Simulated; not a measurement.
All-electron atom: U+ in [Rn] 5f3 7s2.

Calculated with a radial shooting solver on a logarithmic mesh with Libxc functionals: Dirac Kohn-Sham, LDA (Slater exchange, Perdew-Wang correlation), spin-unpolarised, spherical densities, finite nucleus; open shells fill j = l - 1/2 first; Fermi nuclear charge, rms radius 5.8571 fm.

Energy parts (Ry):
part                        energy
total                  -56101.3495
kinetic                 68574.3647
electron-nucleus      -144642.9625
Hartree                 20895.3088
exchange-correlation     -928.0605

Orbitals (lengths in bohr, moments of r in powers of bohr; r(max) is where P^2 peaks):
orbital  occ.  eigenvalue (Ry)    r(max)
1s1/2       2        -8494.064  0.008138
2s1/2       2        -1587.066   0.04861
2p1/2       2        -1532.508   0.03465
2p3/2       4        -1251.544   0.04359
3s1/2       2        -400.9878    0.1372
3p1/2       2        -375.7287    0.1269
3p3/2       4        -311.0086    0.1446
3d3/2       4        -270.1956    0.1112
3d5/2       6        -257.0483    0.1159
4s1/2       2        -102.4682    0.3053
4p1/2       2        -91.01447    0.3010
4p3/2       4        -74.12313    0.3356
4d3/2       4        -55.65725    0.3232
4d5/2       6        -52.54851    0.3332
4f5/2       6        -28.25874    0.2831
4f7/2       8        -27.44882    0.2875
5s1/2       2        -23.18381    0.6342
5p1/2       2        -18.71564    0.6522
5p3/2       4        -14.69747    0.7247
5d3/2       4         -8.12012    0.7842
5d5/2       6         -7.52537    0.8082
5f5/2       3         -0.81084     1.056
5f7/2       0         -0.74885     1.077
6s1/2       2         -4.04459     1.351
6p1/2       2         -2.74823     1.473
6p3/2       4         -2.08489     1.668
6d3/2       0         -0.68084     2.275
6d5/2       0         -0.63476     2.378
7s1/2       2         -0.74306     3.289
7p1/2       0         -0.49049     3.933
7p3/2       0         -0.41170     4.453

The highest occupied level is 7s1/2 at -10.110 eV. The configuration is held as typed, so some empty levels lie below it. The density falls to 0.001 e/bohr^3 at r = 4.97 bohr. For comparison, the ionisation energy in NIST's Atomic Spectra Database is 11.6 eV (measured). In exact Kohn-Sham theory the highest level is minus the ionisation energy, but local and semilocal functionals leave it too shallow, through self-interaction and a potential that decays too fast; potentials with the right tail come closer. Summed over all electrons, <r^2> = 83.55 bohr^2, which gives a Langevin (diamagnetic) susceptibility term of -66.2 x 10^-6 cm^3/mol.

Run on one thread of a shared host, so times are rough (Arm Neoverse N1): 0.28 s of CPU time, 0.28 s wall, 15 iterations on 2398 mesh points.

Beside tabulated values, note that spin-unpolarised runs miss the spin-polarisation part of the exchange energy of open shells.
